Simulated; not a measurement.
A set of 12 reactions (redistribution), with CCSD(T)/CBS values in kJ/mol:

| reaction | ΔE |
| --- | --- |
| `N=CB[SiH3]` + `NC[SiH2]F` → `N=CBN` + `F[SiH2]C[SiH3]` | -269.7 |
| `[GaH2][CH2][GeH3]` + `O[SiH2]PO` → `OP[SiH2][GaH2]` + `O[CH2][GeH3]` | 148.1 |
| `COB(N)OC` + `[NH2][SnH]([F])[Cl]` → `COB(N)N` + `C[O][SnH]([F])[Cl]` | 17.3 |
| `BS` + `C[O][In]([F])[Cl]` → `COBS` + `[F][InH][Cl]` | -115.5 |
| `[SiH3]C1CB1Cl` + `F[SiH2][SnH3]` → `FB1CC1[SiH3]` + `Cl[SiH2][SnH3]` | -6.2 |
| `C=C[SiH2]N[SiH2]O` + `O=C([SiH3])S` → `C=C[SiH2]C(=O)S` + `O[SiH2]N[SiH3]` | 0.2 |
| `[NH2][SnH]([OH])[SiH2]F` + `CO[SiH3]` → `F[SiH2]O[SiH3]` + `[CH3][SnH]([NH2])[OH]` | -211.6 |
| `C[CH2][Cd][Cl]` + `[OH][AlH][Cl]` → `[Cl][Cd][Cl]` + `C[CH2][AlH][OH]` | 47.5 |
| `N[SiH](S)CCl` + `[CH3][Zn][NH2]` → `N[SiH](N)S` + `[CH3][Zn][CH2]Cl` | -27.0 |
| `[OH][AlH][NH][SiH3]` + `N[SiH2]O[SiH3]` → `[NH2][AlH][OH]` + `[SiH3]N[SiH2]O[SiH3]` | -3.3 |
| `[F][W](=[S])(=[S])[Cl]` + `[OH][Y]([F])[Cl]` → `[OH][W](=[S])(=[S])[Cl]` + `[F][Y]([F])[Cl]` | -37.7 |
| `CO[SiH](C)[SeH]` + `N=C(O)[SiH3]` → `CO[SiH](C)O` + `N=C([SiH3])[SeH]` | -23.5 |

Calculated with an electronic-structure code (gas phase, PBE0-D4/def2-TZVP geometries, no zero-point term in ΔE). CBS: MP2 limit from def2 TZ/QZ plus the TZ coupled-cluster correction, frozen cores. This one scheme is used for every species. DFT in def2-TZVPP. B3LYP here is the variant with VWN-RPA as its local correlation; programs differ in this. def2 core potentials past Kr. For Cd, Ga, Ge, In, Se, Sn, W, Y outer-core shells are correlated without core-valence functions, which leaves a few kJ/mol of doubt a bond. Scalar relativity is left out up to krypton. One conformer a species, not always the lowest. Close contacts that the SMILES don't draw, and that count in the energies: Ga···O 2.19 Å in `OP[SiH2][GaH2]`.

Problem. Give the mean, mean absolute and largest difference (level minus CCSD(T)/CBS, kJ/mol) for: PBE-D4, r2SCAN-D4, B3LYP-D4, ωB97X-V, ωB97M-V, PBE0, MP2/def2-TZVPP, SCS-MP2/def2-TZVPP, CCSD/def2-TZVPP, MP2/def2-QZVPP, SCS-MP2/def2-QZVPP, HF/CBS(def2), MP2/CBS(def2), CCSD/CBS(def2). (An estimate is asked.)

Solution. The calculation gave: 
```json
{"level": "PBE-D4", "mean": "2.5", "mean absolute": "9.0", "largest": "35.8"}
{"level": "r2SCAN-D4", "mean": "0.5", "mean absolute": "4.4", "largest": "13.1"}
{"level": "B3LYP-D4", "mean": "0.4", "mean absolute": "4.2", "largest": "17.0"}
{"level": "ωB97X-V", "mean": "0.8", "mean absolute": "5.1", "largest": "14.0"}
{"level": "ωB97M-V", "mean": "-1.0", "mean absolute": "4.7", "largest": "-14.0"}
{"level": "PBE0", "mean": "0.8", "mean absolute": "7.9", "largest": "23.9"}
{"level": "MP2/def2-TZVPP", "mean": "1.2", "mean absolute": "5.9", "largest": "20.6"}
{"level": "SCS-MP2/def2-TZVPP", "mean": "1.3", "mean absolute": "4.4", "largest": "13.7"}
{"level": "CCSD/def2-TZVPP", "mean": "0.2", "mean absolute": "3.0", "largest": "-7.3"}
{"level": "MP2/def2-QZVPP", "mean": "0.6", "mean absolute": "5.0", "largest": "14.4"}
{"level": "SCS-MP2/def2-QZVPP", "mean": "0.7", "mean absolute": "3.8", "largest": "11.5"}
{"level": "HF/CBS(def2)", "mean": "-2.8", "mean absolute": "8.8", "largest": "-25.6"}
{"level": "MP2/CBS(def2)", "mean": "0.5", "mean absolute": "4.9", "largest": "15.2"}
{"level": "CCSD/CBS(def2)", "mean": "-0.5", "mean absolute": "1.6", "largest": "-4.2"}
```

The largest T1 diagnostic in the set is 0.022, for `[OH][W](=[S])(=[S])[Cl]` (customary mark 0.02).

CCSD(T)/CBS is a level of theory with its own doubt, and the functionals carry their triple-zeta basis error, so these figures describe this set and don't rank the functionals.

Wall times of runs on species here (3 to 15 atoms): PBE-D4/def2-TZVPP single point (48 runs), 0.66 to 15 s each on 2 to 8 threads, plus one NVIDIA H100 GPU for 4 of the runs; B3LYP-D4/def2-TZVPP single point (48 runs), 0.75 to 12 s each on 2 to 8 threads, plus one NVIDIA H100 GPU for 4 of the runs; wB97X-V/def2-TZVPP single point (48 runs), 1.6 to 16 s each on 2 to 8 threads, plus one NVIDIA H100 GPU for 4 of the runs; CCSD(T)/def2-QZVPP single point (3 runs), 4.5 s to 3.2 min each on 2 threads, plus one NVIDIA H100 GPU for one of the runs; PBE0-D4/def2-TZVP relaxation (48 runs), 4.1 s to 4 min each on 2 to 8 threads, plus one NVIDIA H100 GPU for 6 of the runs; PBE0-D4/def2-TZVP vibrational analysis (34 runs), 8 s to 4 min each on 2 to 8 threads, plus one NVIDIA H100 GPU for one of the runs. They ran on various AMD EPYC, Arm Neoverse and Intel Xeon processors (where recorded). Some hosts and some GPUs were shared with other jobs. The program was a development build.
